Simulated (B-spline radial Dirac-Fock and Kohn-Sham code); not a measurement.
Model: multi-electron Dirac-Fock with separately optimised hole states, Breit and Lamb-shift corrections added in first order. Program: an atomic code on a B-spline grid. Free atoms and ions in their tabulated ground configurations, energies from the vacuum level.

Q: Order these levels by binding energy, lowest first.
A. Np⁷⁺ 3p1/2
B. No³⁺ 3p1/2
C. Bh²⁺ 3p3/2
D. Sg⁺ 3p3/2
E. Os⁶⁺ 2p3/2
F. Ce⁵⁺ 2p1/2

A: A (5478.4 eV), F (6239.8 eV), D (6376.1 eV), C (6554.8 eV), B (7277.3 eV), E (10969.2 eV).

Values without a named source are computed, but for edge energies of neutral atoms, which are taken from tables.
